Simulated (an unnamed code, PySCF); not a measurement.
Gas-phase reaction 2 R1 → P1, each structure at its B3LYP-D3(BJ)/def2-TZVP stationary point, reached from a drawn start (curvature not checked).
P1, H4O2 (SMILES O.O) (charge 0, multiplicity 1):
| atom | x (Å) | y (Å) | z (Å) |
|---|---|---|---|
| O | -0.0805 | -0.0605 | -1.2404 |
| H | 0.1448 | 0.8077 | -1.5924 |
| H | 0.6110 | -0.6555 | -1.5506 |
| H | -0.0397 | 0.0069 | 0.6892 |
| O | 0.1004 | 0.0780 | 1.6470 |
| H | -0.7360 | -0.1768 | 2.0473 |
R1, H2O (SMILES O) (charge 0, multiplicity 1):
```json
[
 {"atom": "O", "x (Å)": "0.0000", "y (Å)": "0.0000", "z (Å)": "0.3896"},
 {"atom": "H", "x (Å)": "0.0000", "y (Å)": "0.7650", "z (Å)": "-0.1949"},
 {"atom": "H", "x (Å)": "0.0000", "y (Å)": "-0.7650", "z (Å)": "-0.1949"}
]
```

P less R. No zero-point or thermal terms. One arrangement of each flexible species, with no search for the lowest. No counterpoise correction.

Codes used: unnamed code; PySCF for the D3/D4 terms. All values are computed, each at the level named.

Question: One of these levels gives -5.48 kcal/mol for the reaction energy. Which?
(A) BLYP-D4/def2-TZVPPD
(B) PBE-D3(BJ)/def2-TZVPPD
(C) HF/aug-cc-pVDZ

Answer: B, PBE-D3(BJ)/def2-TZVPPD. The others give -3.59 (HF/aug-cc-pVDZ), -4.92 (BLYP-D4/def2-TZVPPD)
